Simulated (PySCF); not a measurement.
CH$_{5}$Si, charge +1, singlet, at a GFN2-xTB geometry (a state made from the parent by changing its charge); PySCF with SCAN/def2-SV(P).

This input is right and runs as meant.

The PySCF input:
```python
from pyscf import gto, scf, dft

mol = gto.M(
    atom='''
C 
Si 1 1.866565
H  1 1.094656 2 111.719968
H  1 1.095783 3 107.456500 2 -123.156673
H  1 1.093993 3 106.706923 4 -114.717579
H  2 1.458136 1 121.808374 5 -69.318085
H  2 1.457368 6 115.896922 1 -179.611910
''',
    basis='def2-sv(p)',
    charge=1,
    verbose=4,
)

mf = dft.RKS(mol)
mf.xc = 'scan'
mf.kernel()
mf.analyze()
```

It converges to -330.13392 Eh.

Edit:
```diff
 H  1 1.095783 3 107.456500 2 -123.156673
-H  1 1.093993 3 106.706923 4 -114.717579
+H  1 1.093993 1 106.706923 4 -114.717579
 H  2 1.458136 1 121.808374 5 -69.318085
```

What does the program do after this edit?

Row 5 names one atom for both the bond and the angle. The program stops before any SCF cycle: `numpy.linalg.LinAlgError: A singular matrix detected: slice(s) [0] are singular.`.

Edit:
```diff
 mf = dft.RKS(mol)
-mf.xc = 'scan'
+mf.xc_code = 'scan'
 mf.kernel()
```

Predict the outcome of the edited job.

The functional was set on a name that is no attribute, so the default LDA ran. The run ends without an error, but with the wrong result: -328.57066 Eh against -330.13392 Eh for the correct input (981.0 kcal/mol). Signs: functional in use LDA,VWN in place of scan.
